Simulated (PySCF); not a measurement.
`CC(=S)[C@@H](C)[C@H](C)F`, C6H11FS

Molfile (atoms numbered from 1):
```
C6H11FS
     RDKit          3D

 19 18  0  0  0  0  0  0  0  0999 V2000
    2.0116    0.4876    0.2452 C   0  0  0  0  0  0  0  0  0  0  0  0
    0.9274    0.4354   -0.7670 C   0  0  0  0  0  0  0  0  0  0  0  0
    0.9582    1.3792   -2.0920 S   0  0  0  0  0  0  0  0  0  0  0  0
   -0.2203   -0.5118   -0.5533 C   0  0  1  0  0  0  0  0  0  0  0  0
    0.2517   -1.9188   -0.1751 C   0  0  0  0  0  0  0  0  0  0  0  0
   -1.2049    0.0185    0.5130 C   0  0  2  0  0  0  0  0  0  0  0  0
   -1.7219    1.4180    0.2273 C   0  0  0  0  0  0  0  0  0  0  0  0
   -0.5947    0.0149    1.7555 F   0  0  0  0  0  0  0  0  0  0  0  0
    2.6689    1.3321    0.0546 H   0  0  0  0  0  0  0  0  0  0  0  0
    2.6015   -0.4288    0.1996 H   0  0  0  0  0  0  0  0  0  0  0  0
    1.5999    0.5589    1.2511 H   0  0  0  0  0  0  0  0  0  0  0  0
   -0.7886   -0.5626   -1.4879 H   0  0  0  0  0  0  0  0  0  0  0  0
    0.9715   -2.2838   -0.9040 H   0  0  0  0  0  0  0  0  0  0  0  0
   -0.5973   -2.5988   -0.1614 H   0  0  0  0  0  0  0  0  0  0  0  0
    0.7094   -1.9219    0.8107 H   0  0  0  0  0  0  0  0  0  0  0  0
   -2.0365   -0.6936    0.5997 H   0  0  0  0  0  0  0  0  0  0  0  0
   -2.4266    1.7155    1.0001 H   0  0  0  0  0  0  0  0  0  0  0  0
   -2.2199    1.4402   -0.7373 H   0  0  0  0  0  0  0  0  0  0  0  0
   -0.8993    2.1289    0.2139 H   0  0  0  0  0  0  0  0  0  0  0  0
  1  2  1  0
  2  3  2  0
  2  4  1  0
  4  5  1  0
  4  6  1  0
  6  7  1  0
  6  8  1  0
  1  9  1  0
  1 10  1  0
  1 11  1  0
  4 12  1  6
  5 13  1  0
  5 14  1  0
  5 15  1  0
  6 16  1  1
  7 17  1  0
  7 18  1  0
  7 19  1  0
M  END
```

The calculation used PySCF, TDDFT CAM-B3LYP/def2-SVPD circular dichroism and optical rotation, one conformer, gas phase. Geometry: GFN2-xTB.

The molecule is flexible and this is one conformer; a measurement averages over conformers. States above about 7.7 eV (minus the energy of the highest occupied orbital) lie near or above the ionisation threshold and depend on the basis.

Question: Draw the ECD and absorption spectra from the lowest 16 states, each a Gaussian of half-width 0.25 eV at 1/e height.

Answer: 
| E (eV) | λ (nm) | Δε (L mol⁻¹ cm⁻¹) | ε (L mol⁻¹ cm⁻¹) |
| --- | --- | --- | --- |
| 2.01 | 616 | -0.01 | 0 |
| 2.11 | 587 | -0.03 | 0.1 |
| 2.21 | 560 | -0.10 | 0.307 |
| 2.31 | 536 | -0.23 | 0.683 |
| 2.41 | 514 | -0.37 | 1.1 |
| 2.51 | 493 | -0.43 | 1.3 |
| 2.61 | 474 | -0.37 | 1.1 |
| 2.71 | 457 | -0.23 | 0.683 |
| 2.81 | 441 | -0.10 | 0.307 |
| 2.91 | 426 | -0.03 | 0.1 |
| 3.01 | 411 | -0.01 | 0 |
| 3.11 | 398 | 0.00 | 0 |
| 3.21 | 386 | 0.00 | 0 |
| 3.31 | 374 | 0.00 | 0 |
| 3.41 | 363 | 0.00 | 0 |
| 3.51 | 353 | 0.00 | 0 |
| 3.61 | 343 | 0.00 | 0 |
| 3.71 | 334 | 0.00 | 0 |
| 3.81 | 325 | 0.00 | 0 |
| 3.91 | 317 | 0.00 | 0 |
| 4.01 | 309 | 0.00 | 0 |
| 4.11 | 301 | 0.00 | 0 |
| 4.21 | 294 | 0.00 | 0 |
| 4.31 | 287 | 0.00 | 0 |
| 4.41 | 281 | 0.00 | 0 |
| 4.51 | 275 | 0.00 | 0 |
| 4.61 | 269 | 0.00 | 0 |
| 4.71 | 263 | 0.00 | 0 |
| 4.81 | 258 | 0.00 | 0.328 |
| 4.91 | 252 | 0.00 | 3.89 |
| 5.01 | 247 | -0.01 | 33.6 |
| 5.11 | 242 | -0.03 | 210 |
| 5.21 | 238 | -0.14 | 954 |
| 5.31 | 233 | -0.47 | 3150 |
| 5.41 | 229 | -1.14 | 7540 |
| 5.51 | 225 | -2.03 | 13100 |
| 5.61 | 221 | -2.78 | 16600 |
| 5.71 | 217 | -3.14 | 15400 |
| 5.81 | 213 | -2.88 | 10900 |
| 5.91 | 210 | -0.71 | 6700 |
| 6.01 | 206 | +5.14 | 4960 |
| 6.11 | 203 | +13.03 | 4700 |
| 6.21 | 200 | +17.05 | 4230 |
| 6.31 | 196 | +13.55 | 3140 |
| 6.41 | 193 | +5.69 | 2020 |
| 6.51 | 190 | -1.20 | 1320 |
| 6.61 | 187 | -5.57 | 973 |
| 6.71 | 185 | -9.06 | 901 |
| 6.81 | 182 | -12.38 | 1140 |
| 6.91 | 179 | -14.00 | 1650 |
| 7.01 | 177 | -13.02 | 2220 |
| 7.11 | 174 | -11.05 | 2740 |
| 7.21 | 172 | -10.19 | 3260 |
| 7.31 | 170 | -11.07 | 3900 |
| 7.41 | 167 | -13.16 | 4570 |
| 7.51 | 165 | -15.01 | 5020 |
| 7.61 | 163 | -14.54 | 5260 |
| 7.71 | 161 | -10.75 | 5620 |
| 7.81 | 159 | -5.08 | 6160 |
| 7.91 | 157 | -0.55 | 6350 |
| 8.01 | 155 | +1.06 | 5610 |
| 8.11 | 153 | +0.68 | 4030 |

Δε uses R in velocity form, ε uses f in length form. Only the states computed contribute, so the short-wavelength end is incomplete.

Timing: the PySCF run behind this (19 atoms in its input) took 5 min of wall time on one thread of Arm Neoverse V1, with a peak memory of 1.2 GiB. The host was shared with other jobs, which can slow a run.
